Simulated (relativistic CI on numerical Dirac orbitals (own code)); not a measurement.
Calculated at this level of theory: Dirac-Coulomb-Breit CI, separate exchange-only KLI orbitals for each configuration, model QED (radiative potential, 1s self-energy scaled to tabulated hydrogen-like ionisation energies), unscaled Slater integrals (own radial code, finite nucleus).

The strongest absorption lines from the ground level of an ion, among the configurations computed and to levels below about 390 eV (vacuum wavelength in nm, gf): 3.6180 (4.3), 3.7646 (5.9), 5.2575 (4.6), 5.2802 (2.8), 5.3391 (6.8), 5.6389 (3.5), 6.4876 (2.2), 6.6285 (1.8).

Problem. Which ion is it?
A. Sg³⁸⁺
B. Sg³⁶⁺
C. Sg³⁴⁺
D. Cn⁴²⁺

Solution. B. Sg³⁶⁺ has 70 electrons and the ground level 5s2.5p6.5d2 3F_2; the strongest line goes to 5s2.5p6.5d.5f 3G°_3. The pattern of lines fixes the number of electrons, and along that sequence the line energies rise steadily with the charge (about as its square where n changes within one kind of shell, about linearly where n is kept but much faster in heavy ions where fine structure, which grows about as Z⁴, sets the gap, and irregularly where shells cross), which fixes Z. Configurations outside the model, such as inner-shell arrays, can give stronger lines. At this charge energies of transitions that change n are usually good to better than 1 %, and those within a shell (Δn = 0) to a few per cent. Terms inside the open d or f shell come out 10 to 20 % too wide with unscaled integrals.

LS names give the leading component of a level, which can be under half, so a name can repeat, a term be missing and a line seem to break the LS rules.

The calculation behind this took 2.8 s on one thread of Arm Neoverse N1. The host was shared with other jobs, which can slow a run.
